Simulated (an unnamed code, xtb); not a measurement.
System: YBr$_{3}$, charge 0, multiplicity 1. SMILES: [Br][Y]([Br])[Br]

Atoms: Y1, Br2, Br3, Br4. Bonds: Y1-Br2, Y1-Br3, Y1-Br4.

Optimised bond lengths (Å) and angles (degrees) at several levels: GFN-FF with xtb; GFN2-xTB with xtb; B3LYP-D3(BJ)/def2-TZVP with the unnamed code.

```tsv
coordinate	GFN-FF	GFN2-xTB	B3LYP-D3(BJ)/def2-TZVP
Y1-Br2	2.515	2.595	2.604
Br2-Y1-Br3	120.0	93.4	120.0
```
